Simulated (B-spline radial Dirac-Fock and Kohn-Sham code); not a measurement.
Method: relaxed Dirac-Fock hole states (ΔSCF) with Breit and QED corrections and a finite nucleus. Computed with a radial finite-basis atomic code. Free neutral atoms.

Question: Order these X-ray lines by photon energy, lowest first.
A. Np Lβ6
B. Os Lγ1
C. W Lβ3
D. Ta Lβ6
E. No Lα2
F. Hg Lβ4

Answer: D (9308.7 eV), C (9822.3 eV), F (11565.5 eV), B (12091.3 eV), A (16101.2 eV), E (16819.9 eV).
